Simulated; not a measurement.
The numbers below are computed, except where a source is named.
Coulomb parameter of the 6d shell of neutral roentgenium in the model configuration [Rn] 5f14 6d9 7s1 7p1, as a second difference U = [E(n + 0.25) + E(n - 0.25) - 2 E(n)] / (0.25)^2 with all orbitals relaxed. "Bare": the charge of the atom changes with n. "Screened": the 7p shell takes up the change at fixed total charge, which measures U(6d,6d) + U(7p,7p) - 2 U(6d,7p). Level of theory: scalar-relativistic Kohn-Sham, LDA (Slater exchange, Perdew-Wang correlation), spin-unpolarised, spherical densities, finite nucleus; Fermi nuclear charge, rms radius 6.05 fm (estimated from 0.836 A^(1/3) + 0.57 fm) (a radial shooting solver on a logarithmic mesh with Libxc functionals).

case	configuration	E - E(n) (eV)
start	[Rn] 5f14 6d9 7s1 7p1	0.000
bare +0.25	[Rn] 5f14 6d9.25 7s1 7p1	-2.217
bare -0.25	[Rn] 5f14 6d8.75 7s1 7p1	2.762
screened +0.25	[Rn] 5f14 6d9.25 7s1 7p0.75	-1.854
screened -0.25	[Rn] 5f14 6d8.75 7s1 7p1.25	1.982

U(bare) = 8.715 eV, U(screened by 7p) = 2.046 eV, against the Slater integral F0(6d,6d) = 13.815 eV with frozen orbitals. The step up makes a negative ion, whose loosely bound charge lowers the bare value.

Time and hardware: 5 timed runs behind this took 0.25 to 0.39 s of wall time each (median 0.27 s), on one thread (processor not recorded).
